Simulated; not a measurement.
NiH2(phosphinine)2 (C10H12NiP2). Total charge 0; singlet. Geometry PBE-D4/def2-SVP; atoms count from 1.

Cartesian coordinates in Å:
```
Ni 1.275 0.107 1.377
H 2.460 0.582 2.312
H 2.146 -0.199 2.662
P -0.097 -1.471 1.245
C 0.101 -3.048 0.523
C -0.922 -3.997 0.427
C -2.228 -3.795 0.904
C -2.621 -2.601 1.535
C -1.772 -1.508 1.737
H 1.097 -3.292 0.120
H -0.687 -4.964 -0.051
H -2.970 -4.598 0.780
H -3.662 -2.520 1.891
H -2.167 -0.607 2.234
P 1.126 1.562 -0.123
C 0.076 2.954 -0.206
C 0.014 3.821 -1.303
C 0.787 3.671 -2.468
C 1.712 2.623 -2.626
C 1.947 1.637 -1.662
H -0.572 3.145 0.664
H -0.684 4.674 -1.249
H 0.664 4.398 -3.284
H 2.287 2.576 -3.566
H 2.688 0.850 -1.872
```

The restricted singlet is unstable towards broken spin symmetry in Hartree–Fock (as tested in another run); at PBE0-D4/def2-TZVP this wasn't settled. In the singlet, H2 and H3 lie 0.91 Å apart (atoms count from 1), so these atoms are partly bonded to each other.

Question: Estimate the Mulliken populations from the PBE0/def2-TZVP orbitals of the program.

Answer: 
```tsv
atom	charge (e)	d electrons
Ni1	-0.26	9.19
H2	0.03	–
H3	0.03	–
P4	0.22	–
C5	-0.19	–
C6	-0.14	–
C7	-0.09	–
C8	-0.14	–
C9	-0.19	–
H10	0.13	–
H11	0.12	–
H12	0.12	–
H13	0.12	–
H14	0.13	–
P15	0.22	–
C16	-0.19	–
C17	-0.14	–
C18	-0.09	–
C19	-0.14	–
C20	-0.19	–
H21	0.13	–
H22	0.12	–
H23	0.12	–
H24	0.12	–
H25	0.13	–
```
Mulliken values depend strongly on the basis.

Question: And the Mayer bond orders between heavy atoms (over 0.3)?

Answer: Ni1–P4 0.90 (2.10 Å); Ni1–P15 0.90 (2.10 Å); P4–C5 1.30 (1.75 Å); P4–C9 1.31 (1.75 Å); C5–C6 1.49 (1.40 Å); C6–C7 1.45 (1.41 Å); C7–C8 1.44 (1.41 Å); C8–C9 1.49 (1.40 Å); P15–C16 1.31 (1.75 Å); P15–C20 1.31 (1.75 Å); C16–C17 1.49 (1.40 Å); C17–C18 1.45 (1.41 Å); C18–C19 1.44 (1.41 Å); C19–C20 1.49 (1.40 Å).
